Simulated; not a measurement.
Values are calculated unless marked as measured or tabulated.
Problem. These are the eigenvalues of the occupied orbitals of an atom or ion with whole-number occupations (eV). Code: a radial shooting solver on a logarithmic mesh with Libxc functionals. Model: scalar-relativistic Kohn-Sham, PBE, spin-polarised, spherical densities, point nucleus.

orbital  eigenvalue
1s down   -139390.5
1s up     -139390.5
2s up     -26833.70
2s down   -26833.69
2p up     -21615.23
2p down   -21615.21
3s up     -6939.968
3s down   -6939.567
3p up     -5517.610
3p down   -5517.181
3d up     -4432.593
3d down   -4432.255
4s up     -1851.393
4s down   -1851.138
4p up     -1388.890
4p down   -1388.682
4d up     -975.6313
4d down   -975.3974
4f up     -555.0749
4f down   -554.6947
5s up     -434.5924
5s down   -433.3924
5p up     -287.2321
5p down   -285.6904
5d up     -146.7421
5d down   -144.9471
6s up      -73.4882
6s down    -71.9107
6p up      -39.5571
6p down    -38.4546
5f up      -19.7960
5f down    -18.0921

Which element is it, and in what charge state? The configuration may be excited. Open shells, if any, are filled with parallel spins first.

Solution. Z = 99, einsteinium, charge +2: Es2+ in [Rn] 5f11. The list shows which subshells hold electrons but not how many an open one holds; the 1s level, -5122.5 hartree, gives Z - s = 101.2 by -(Z - s)^2/2, which with screening and relativity narrows Z to a few neighbours, and the depths of the outer levels then fix element, charge and occupations together.

Run time: the run behind this took 0.5 s of wall time on one thread (processor not recorded).
